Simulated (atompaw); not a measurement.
## Pseudopotential generation for gold: PAW (atompaw), LDA (PW92), scalar-relativistic.

* Element: Au (Z = 79)
* Generator: atompaw 4.2.0.5
* Type: PAW
* Functional: LDA (PW92)
* Relativity: scalar-relativistic
* Frozen core: [Kr] 4d10
* Valence charge: 33
* Reference configuration: 4f14 5s2 5p6 5d10 6s0 6p0 (charge +1)
* Partial waves: 5s (bound): rc 1.05 bohr; 6s (bound, empty): rc 1.55 bohr; 5p (bound): rc 1.65 bohr; 6p (bound, empty): rc 1.90 bohr; 5d (bound): rc 1.55 bohr; 5d channel at 1.9 Ry: rc 1.55 bohr; 4f (bound): rc 0.80 bohr; 4f channel at -5.85 Ry: rc 0.80 bohr
* Local potential: troulliermartins scheme with l = 4 at -0.5 Ry, radius 1.45 bohr
* Core correction: smooth core density matched at 1.70 bohr
* Augmentation charge: gaussian compensation charge, radius 1.60 bohr; PAW radius 1.90 bohr; waves and projectors: custom rrkj vanderbiltortho

All-electron outer shells of the reference configuration (LDA (PW92), scalar-relativistic, ld1.x):

| shell | level (eV) | outermost node (bohr) | outermost maximum (bohr) |
| --- | --- | --- | --- |
| 4p | -554.28 | 0.22 | 0.40 |
| 4d | -334.39 | 0.20 | 0.41 |
| 5s | -117.35 | 0.48 | 0.84 |
| 4f | -90.11 | – | 0.37 |
| 5p | -68.67 | 0.52 | 0.96 |
| 5d | -15.62 | 0.56 | 1.21 |
| 6s | -13.60 | 1.11 | 2.24 |
| 6p | -6.88 | 1.31 | 2.98 |

Task: Does the generator finish with these settings?

Result: No. atompaw 4.2.0.5 stopped with "atompaw: The overlap operator has at least one negative eigenvalue!": the overlap operator built from these waves and projectors is not positive definite.

Timing: the atompaw run behind this lasted 8 s of wall time on one thread (processor not recorded).
